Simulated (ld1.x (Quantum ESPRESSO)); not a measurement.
## Building the PAW potential for V (PBE, scalar-relativistic).

```
Element                 : V (Z = 23)
Generator               : ld1.x (Quantum ESPRESSO) 7.5
Type                    : PAW
Functional              : PBE
Relativity              : scalar-relativistic
Frozen core             : [Ar]
Valence charge          : 5
Reference configuration : 3d3 4s0 4p0 (charge +2)
Partial waves           : 4s (bound, empty): rcut 1.55, rcutus 2.00 bohr; 4s channel at -0.9 Ry: rcut 1.55, rcutus 2.00 bohr; 4p (bound, empty): rcut 2.15, rcutus 2.55 bohr; 4p channel at 0.05 Ry: rcut 2.15, rcutus 2.55 bohr; 3d (bound): rcut 0.90, rcutus 1.10 bohr; 3d channel at 0.7 Ry: rcut 0.90, rcutus 1.10 bohr
Local potential         : all-electron potential smoothed inside 1.45 bohr (lloc = -1)
Core correction         : Bessel-smoothed model core, default radius (core density twice the valence density)
Augmentation charge     : BESSEL, radius 0.95 bohr
```

Is the overlap operator S = 1 + Σ q|β⟩⟨β| positive definite (Bessel basis up to 400 Ry)?

No: its lowest eigenvalue is -0.081, in the s channel, so the generalised eigenproblem breaks down once the basis is large enough.

Test run stopped at test 1 of 7 (negative rho).

The ghost test of this file was not conclusive. Its overlap operator is not positive definite in a basis up to 400 Ry (lowest eigenvalue s -0.08), so the file is unfit for use: the generalised eigenproblem breaks down once the basis is large enough, and its test numbers describe a broken file.

The calculation behind this took 0.96 s on one thread (processor not recorded).
